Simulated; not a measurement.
Consider the ligand exchange at the Al–C bond: `[CH3][AlH][CH]1CC1` + `C#CO` → `C#C[O][AlH][CH3]` + `C1CC1`.

Computed with an electronic-structure code on PBE0-D4/def2-TZVP structures; ΔE is electronic, products minus reactants. CCSD(T)/CBS adds triple-zeta CCSD(T) − MP2 to the extrapolated MP2 energy (def2 sets, frozen cores). This one scheme is used for every species. Functionals use def2-TZVPP. Each species was taken in one conformer, which may not be the lowest.

| level | ΔE (eV) |
| --- | --- |
| ωB97M-V | -1.65 |
| SCS-MP2/def2-QZVPP | -1.70 |

(1) What does CCSD(T)/CBS give? (Estimate.)

Largest T1 diagnostic among the species: 0.013.

Answers

(1) The program gave: -1.65 eV. The listed levels differ from it by 0.00, -0.05 eV.

The D4 term adds +0.04 eV with B3LYP and +0.02 eV with PBE0; it sums over pairs of atoms, weighted by their polarisabilities, and B3LYP, whose exchange is more repulsive, gets the larger term. In def2-TZVPP, CCSD(T) changes the Hartree–Fock value by +0.20 eV (the triples alone add +0.03 eV) and MP2 changes it by +0.18 eV.

B3LYP here is the variant with VWN-RPA as its local correlation; programs differ in this.

CCSD(T)/CBS has its own doubt, a few kJ/mol and more with outer-core shells, so smaller differences from it don't rank the levels.

Wall times of runs on species here (5 to 14 atoms): PBE0-D4/def2-TZVPP single point (4 runs), 0.45 to 4.3 s each; CCSD(T)/def2-TZVPP single point (4 runs), 2.7 s to 9.4 min each. They ran on 2 to 4 threads of Arm Neoverse V1 or Arm Neoverse V2 (where recorded). Some hosts were shared with other jobs. The program was a development build.
